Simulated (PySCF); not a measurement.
methyl chloride (CH3Cl), singlet, geometry from GFN2-xTB.

Input for PySCF:
```python
from pyscf import gto, scf, dft, solvent

mol = gto.Mole()
mol.atom = '''
    C    -0.001492    0.046936   -1.121829
    Cl    0.000870   -0.027357    0.653867
    H    -0.032176    1.090666   -1.418473
    H     0.905540   -0.427399   -1.483233
    H    -0.879195   -0.479816   -1.483053
'''
mol.basis = 'aug-cc-pvdz'
mol.charge = 0
mol.spin = 0
mol.verbose = 4
mol.build()

mf = dft.RKS(mol)
mf.xc = 'pbe0'
mf = mf.PCM()
mf.with_solvent.method = 'COSMO'
mf.with_solvent.eps = 19.264
mf.kernel()
```

### Question
What does this run give for the total energy, HOMO energy, nuclear repulsion energy?

### Answer

```json
{
 "total_energy": "-499.9200 Eh",
 "HOMO energy": "-8.57 eV",
 "nuclear_repulsion_energy": "51.4949 Eh"
}
```

### Question
Roughly what does it cost on one core?

### Answer
roughly 11 core-seconds.
